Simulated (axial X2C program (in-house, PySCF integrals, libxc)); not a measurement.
Spin–orbit effects down a group: molecules with At (ions), HF

All values come from calculations with an in-house relativistic program for diatomic molecules, spin-free (one-electron X2C) or two-component (2c: spin–orbit coupling with atomic mean-field Coulomb and Gaunt terms, which also bring small scalar terms), in Dyall basis sets with cores contracted in-house; open shells are unrestricted.

Basis sets: At dyall-cv3z, Be dyall-cv3z, Ca dyall-cv3z, Mg dyall-cv3z.

```csv
molecule,spin-free state,Re (Å),ωe (cm⁻¹),De (eV),2c state,Re 2c (Å),ωe 2c (cm⁻¹),De 2c (eV)
BeAt⁺,"M_S = 0, Λ = 0",2.169,679.3,1.98,Ω = 0,2.217,581.9,1.37
MgAt⁺,"M_S = 0, Λ = 0",2.547,356.8,1.11,Ω = 0,2.602,309.6,0.53
CaAt⁺,"M_S = 0, Λ = 0",2.838,262.2,1.80,Ω = 0,2.863,248.2,1.07
```

Problem. Work out the shifts from the spin-free to the two-component result.

Solution. 

```
molecule  2c state  ΔRe (Å)  Δωe (cm⁻¹)  ΔDe (eV)
   BeAt⁺     Ω = 0    0.048       -97.4     -0.61
   MgAt⁺     Ω = 0    0.055       -47.2     -0.58
   CaAt⁺     Ω = 0    0.025       -14.0     -0.73
```

Shifts of one unit in the last digit are rounding.

Fragments in 2c: At + Be+, At + Mg+, At + Ca+. Each entry is the lowest single determinant of a limited PBE0 search at one distance. De goes to single-determinant-based atoms at the same level (for ions the charge split of lowest energy) and is withheld (n/a) where an atom does not fit its ground term or J level. Main or longest-lived isotopes.

Run times: 6 timed runs behind this (inputs of 2 atoms) needed 3.5 to 11 s of wall time each (median 6.2 s), on one thread of Arm Neoverse V1 or Arm Neoverse V2. The hosts were shared with other jobs.
